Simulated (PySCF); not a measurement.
Species: Cu(py)Me, C6H8CuN (singlet state).
Cartesian coordinates in Å at the PBE0-D3(BJ)/def2-SVP level; atoms count from 1:
```xyz
16
C6H8CuN angstrom
Cu     0.0160   -0.0005   -1.8736
N     -0.0005   -0.0009    0.0708
C      0.0413    1.1505    0.7558
C      0.0330    1.1942    2.1447
C     -0.0214   -0.0034    2.8539
C     -0.0654   -1.1996    2.1423
C     -0.0532   -1.1531    0.7531
H      0.0825    2.0659    0.1602
H      0.0695    2.1571    2.6571
H     -0.0294   -0.0039    3.9464
H     -0.1083   -2.1637    2.6519
H     -0.0867   -2.0678    0.1559
C      0.0222   -0.0012   -3.7806
H     -1.0021    0.0554   -4.1912
H      0.4837   -0.9187   -4.1877
H      0.5844    0.8558   -4.1927
```

NICS is the negative of the GIAO shielding at a point without a nucleus: at the ring centre (0) and 1 Å above and below it (1); zz is the component along the ring normal. Level: GIAO B3LYP/pcSseg-1 (pcSseg-2 on Cu) (PySCF, non-relativistic, gas phase) on the PBE0-D3(BJ)/def2-SVP geometry, one conformer.

Ring bond lengths (Å): N2–C3 1.340, C3–C4 1.390, C4–C5 1.393, C5–C6 1.393, C6–C7 1.390, C7–N2 1.340.

Task: Give the NICS values of each ring in ppm.

Result: 
| ring | type | NICS(0) | NICS(1), two faces | NICS(1)zz, two faces | rms pucker (Å) | centre to ring atoms, mean (Å) |
| --- | --- | --- | --- | --- | --- | --- |
| N2–C3–C4–C5–C6–C7 | 6-membered ring with N | -7.2 | -10.5 / -10.5 | -26.3 / -26.3 | 0.00 | 1.37 |

Task: What can be read from them?

Result: 
- N2–C3–C4–C5–C6–C7: mean NICS(1)zz -26.3 ppm, shielded.

Task: What field does 7.05 T along the ring normal induce along that normal at the first NICS(1) probe listed for ring N2–C3–C4–C5–C6–C7, 1 Å off the ring?

Result: NICSzz × B0 = -26.3 ppm × 7.05 T = -185 μT, against the applied field.

Task: What are the shieldings of the ring atoms and their hydrogens in the same run (means over atoms taken as equivalent)?

Result: 
| atoms | environment | σ isotropic (ppm) | principal values of the symmetric part, first atom (ppm) |
| --- | --- | --- | --- |
| N2 | nitrogen bonded to 2 C and Cu | -38.9 | -221.1, -165.3, 269.6 |
| C3 (×2) | carbon bonded to C, N and H | 23.7 | -82.7, 15.9, 138.0 |
| C4 (×2) | carbon bonded to 2 C and H | 48.1 | -68.5, 42.9, 170.0 |
| C5 | carbon bonded to 2 C and H | 35.1 | -80.7, 12.2, 173.9 |
| H8 (×2) | hydrogen on carbon | 22.84 | 17.5, 21.8, 29.2 |
| H9 (×2) | hydrogen on carbon | 24.10 | 21.2, 23.9, 27.2 |
| H10 | hydrogen on carbon | 23.67 | 20.7, 23.7, 26.6 |

Task: How do the values depend on the level or the medium?

Result: 
| level | NICS(0), N2–C3–C4–C5–C6–C7 | mean NICS(1)zz, N2–C3–C4–C5–C6–C7 |
| --- | --- | --- |
| B3LYP/pcSseg-1 (pcSseg-2 on Cu), gas | -7.2 | -26.3 |
| PBE/pcSseg-1 (pcSseg-2 on Cu), gas | -5.9 | -23.3 |
| PBE0/pcSseg-1 (pcSseg-2 on Cu), gas | -7.3 | -26.7 |

The geometry is the same throughout.

Wall time of the runs with 16 atoms in the input: B3LYP/pcSseg-1 Cu:pcSseg-2 NMR shielding, 49 s; PBE0/pcSseg-1 Cu:pcSseg-2 NMR shielding, 64 s; PBE/pcSseg-1 Cu:pcSseg-2 NMR shielding, 78 s. They ran on one thread of Arm Neoverse V1. The times give a sense of scale, and aren't a controlled comparison. The hosts were shared with other jobs, which can slow a run.
